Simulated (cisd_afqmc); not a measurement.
Input (AFQMC/CISD/cc-pV(T+d)Z; cisd_afqmc is a phaseless AFQMC code with CISD trial states that reads the integrals written by the unnamed code): A basis named .json is the Basis Set Exchange file of that set.

Unnamed-code input:
```python
import cisd_afqmc

open("ham.yaml", "w").write("""\
crystal:
  periodic: [false, false, false]
  atoms:
    - {symbol: O, position_ang: [-0.02949615, 0.68094231, 0.85545385]}
    - {symbol: S, position_ang: [0.09270385, -0.31715769, -0.48424615]}
    - {symbol: H, position_ang: [-0.01849615, 0.11104231, 1.63585385]}
    - {symbol: H, position_ang: [-1.22879615, -0.48405769, -0.73154615]}
basis:
  gaussian:
    orbitals: cc-pV_T+d_Z.json
magnetization: {spin_polarized: false}
correlation: {method: ccsd, electrons: outside_noble_gas, hamiltonian_folder: ham}
""")
rep = cisd_afqmc.dft("ham.yaml")
e_ccsd = rep["correlation"]["coupled_cluster"]["energy"]["hartree"]
out = cisd_afqmc.run("ham", e_ccsd, trial="CISD", walkers=1000, populations=1, threads=12, dt=0.005, steps=40, early=24, settle=10, least=100,
    cut=5e-5, rank_cut=2e-4, target=0.0004, seconds=1000, seed=4, memory=62639, gpu=True)
```

Output:

```
orbitals 91, occupied [7], factors 479 of 567, rank of the doubles 246 of 588
E(HF) = -473.574112
E(CCSD) on the cut factors = -474.020296, shift to the whole factors -0.000011
Energy of the trial state on the determinant = -474.020269
  tau behind 7.2 of longer steps, mean of the populations' last blocks
   2.0  -474.04061
   4.0  -474.04073
   6.0  -474.03951
   8.0  -474.04014
  10.0  -474.03929
  12.0  -474.03825
  14.0  -474.03888
  16.0  -474.04040
  18.0  -474.03830
  20.0  -474.03904
  22.0  -474.04068
blocks 100 (0 outliers left out), error by blocks joined: 1: 0.00019, 2: 0.00022, 4: 0.00028, 8: 0.00025
E(AFQMC/CISD) = -474.03952 +/- 0.00028
```
